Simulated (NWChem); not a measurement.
```json
[
 {"": "A", "SMILES": "O[Si@H]1CN=C1", "formula": "C2H5NOSi", "geometry optimised at": "B3LYP/6-31G* (spherical d)"},
 {"": "B", "SMILES": "C1O[SiH2][SiH2]1", "formula": "CH6OSi2", "geometry optimised at": "B3LYP/6-31G* (spherical d)"},
 {"": "C", "SMILES": "[SiH3]C([SiH3])=O", "formula": "CH6OSi2", "geometry optimised at": "B3LYP/6-31G* (spherical d)"},
 {"": "D", "SMILES": "O=C[SiH2][SiH3]", "formula": "CH6OSi2", "geometry optimised at": "B3LYP/6-31G* (spherical d)"}
]
```

Q: Rank by solvation free energy in water, lowest first, as NWChem gives it at B3LYP/6-31G* with SMD on gas-phase geometries. Flexible species stand in one conformer each, which need not be the lowest.

A: A (-6.2 kcal/mol), B (-0.4 kcal/mol), D (0.7 kcal/mol), C (1.4 kcal/mol)
